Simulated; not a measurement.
Values are calculated unless marked as measured or tabulated.
Zn I, configuration [Ar] 3d10 4s2.

Level of theory: Dirac Kohn-Sham, PBE, spin-unpolarised, spherical densities, finite nucleus; Fermi nuclear charge, rms radius 3.9283 fm (a radial shooting solver on a logarithmic mesh with Libxc functionals).

Energy parts (eV):
part                       energy
total                  -48873.700
kinetic                 49781.136
electron-nucleus      -117908.126
Hartree                 21200.897
exchange-correlation    -1947.607

Orbitals (lengths in bohr, moments of r in powers of bohr):
orbital  occ.  eigenvalue (eV)   <1/r>
1s1/2       2        -9523.071   30.23
2s1/2       2        -1157.900   6.621
2p1/2       2        -1019.675   6.578
2p3/2       4        -995.8027   6.421
3s1/2       2        -129.1933   2.096
3p1/2       2         -85.4425   1.963
3p3/2       4         -82.3780   1.925
3d3/2       4         -10.3544   1.517
3d5/2       6          -9.9979   1.505
4s1/2       2          -5.9784  0.4923
4p1/2       0          -1.1558  0.3089
4p3/2       0          -1.0966  0.3025

The highest occupied level is 4s1/2 at -5.978 eV. For comparison, the ionisation energy in NIST's Atomic Spectra Database is 9.394 eV (measured). In exact Kohn-Sham theory the highest level is minus the ionisation energy, but local and semilocal functionals leave it too shallow, through self-interaction and a potential that decays too fast; potentials with the right tail come closer. The density falls to 0.001 e/bohr^3 at r = 4.19 bohr. The electron density at the nucleus is 2.509e+04 e/bohr^3. Summed over all electrons, <r^2> = 33.01 bohr^2, which gives a Langevin (diamagnetic) susceptibility term of -26.1 x 10^-6 cm^3/mol.

Cost: the run behind this took 0.15 s (wall time) on one thread (processor not recorded).
